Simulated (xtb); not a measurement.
Here is a job for xtb.
```
$ xtb mol.xyz --gfn 2 --ohess --json

# file mol.xyz
10

C      1.21347580    -0.33489211    -0.00053948
C     -0.01511352     0.57959694    -0.00065065
N     -1.29044637    -0.11469946     0.00111158
H      2.12582993     0.25587901    -0.00190763
H      1.21478843    -0.97056086     0.88382899
H      1.21344556    -0.97257980    -0.88345425
H      0.00625613     1.22117055    -0.88594093
H      0.00760037     1.22319154     0.88313798
H     -1.36186295    -0.71028181     0.82013011
H     -1.36310650    -0.71215141    -0.81643455
```

Problem. What dipole moment does GFN2-xTB in xtb give?

Solution. 1.52 D

Problem. Give the zero-point energy at the level GFN2-xTB.

Solution. 57.2 kcal/mol

Problem. Predict the harmonic frequencies (imaginary ones negative) from GFN2-xTB.

Solution. 224, 314, 398, 817, 936, 949, 980, 1077, 1151, 1230, 1321, 1324, 1407, 1486, 1500, 1503, 1577, 2957, 2968, 3018, 3022, 3040, 3379, 3408 cm⁻¹

Problem. What HOMO-LUMO gap does GFN2-xTB give?

Solution. 11.59 eV

Problem. Estimate the total energy at the end of the optimisation that GFN2-xTB returns for this input.

Solution. -10.7549 Eh
